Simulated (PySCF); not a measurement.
P (SMILES [P+]), charge +1, triplet; CAMB3LYP/6-31+G*, TDA (PySCF).

This input is right and runs as meant.

Input for PySCF:
```python
from pyscf import gto, scf, dft, tdscf

mol = gto.M(
    atom='''
P     0.000000    0.000000    0.000000
''',
    basis='6-31+g*',
    charge=1,
    spin=2,
    verbose=4,
)

mf = dft.UKS(mol)
mf.xc = 'camb3lyp'
mf.kernel()
td = mf.TDA()
td.nstates = 5
td.kernel()
td.analyze()
```

It converges to -340.86368 Eh.

Edit:
```diff
 td.nstates = 5
+td.analyze()
 td.kernel()
-td.analyze()
```

Q: What happens when this is run?

A: td.analyze() was called ahead of td.kernel(). The run stops with an error: `TypeError: unsupported operand type(s) for *: 'NoneType' and 'float'`.

Edit:
```diff
 td.nstates = 5
+td.max_cycle = 1
 td.kernel()
```

Q: What does the program do after this edit?

A: td.max_cycle is too small. The run doesn't converge: `TD-SCF states [0, 1, 2, 3, 4] not converged.`.

Edit:
```diff
 ''',
-    basis='6-31+g*',
+    basis='sto-3g',
     charge=1,
```

Q: What happens when this is run?

A: A minimal basis was used for excited states. The run ends without an error and gives excitation energies of 7.80, 11.13, 11.13, 13.53, 168.37 eV, where the correct input gives 0.05, 0.05, 7.24, 9.66, 9.66 eV. The two roots at 0.05 eV are not real excitations: they are the other components of the ³P ground term of P⁺ and should lie at zero. The STO-3G list lacks this pair, so 7.80 eV is to be compared with 7.24 eV, and 11.13 eV with 9.66 eV; the root at 168.37 eV is a core excitation.
